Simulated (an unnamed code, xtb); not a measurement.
One start, two levels: C2H9NSi2 (intended: SMILES N[C@@H]1C[SiH2][SiH2]1), unrefined distance-geometry conformer 4.

```xyz
14

N     -1.3373     1.1762     0.2235
C     -0.0073     0.8929    -0.2791
C      0.0192    -0.3773    -1.1151
Si     0.2723    -1.5710     0.2866
Si     1.1061     0.3090     1.0913
H     -1.8628     0.2741     0.2358
H     -1.7986     1.8976    -0.3588
H      0.4564     1.7162    -0.8413
H     -0.9866    -0.5477    -1.5502
H      0.7695    -0.3951    -1.9122
H     -0.9825    -1.9683     0.9299
H      1.2121    -2.6421     0.0049
H      2.5281     0.5305     0.8785
H      0.6114     0.7053     2.4060
```
Charge 0, spin multiplicity 1.

With GFN2-xTB as run in xtb the first stationary point (minimum) lies 68.4 kJ/mol below the start; the intended bonds are there; point group C1.

Problem. What does PBE0/def2-TZVP, restricted (unnamed code) give from the same start?

Solution. The same connectivity: the first stationary point (minimum) lies 65.5 kJ/mol below the start; the intended bonds are there; point group C1.
Bonds (Å): N1–C2 1.455, N1–H6 1.014, N1–H7 1.015, C2–C3 1.562, C2–Si5 1.924, C2–H8 1.094, C3–Si4 1.907, C3–H9 1.094, C3–H10 1.097, Si4–Si5 2.331, Si4–H11 1.491, Si4–H12 1.488, Si5–H13 1.490, Si5–H14 1.488; angles (°): C2–N1–H6 112.3, C2–N1–H7 110.6, H6–N1–H7 106.7, N1–C2–C3 115.2, N1–C2–Si5 110.4, N1–C2–H8 107.8, C3–C2–Si5 97.3, C3–C2–H8 111.4, Si5–C2–H8 114.6, C2–C3–Si4 99.4, C2–C3–H9 112.9, C2–C3–H10 110.2, Si4–C3–H9 118.6, Si4–C3–H10 108.0 (the first ones only). PBE0: Another start of this set ends 10.29 kJ/mol lower at this level (same bonds; that end against this one: sorted bond angles differing by up to 8°; N–C–C–Si torsions 159° against 87°; C1). Bonds are judged by distance (1.2 times the sum of covalent radii, 1.32 for bridging hydrogen, 1.5 where pieces are held stiffly; atoms across a flat four-ring of two O, N, S or halogen bridges, and doubly bridged s-block atoms, are not joined).
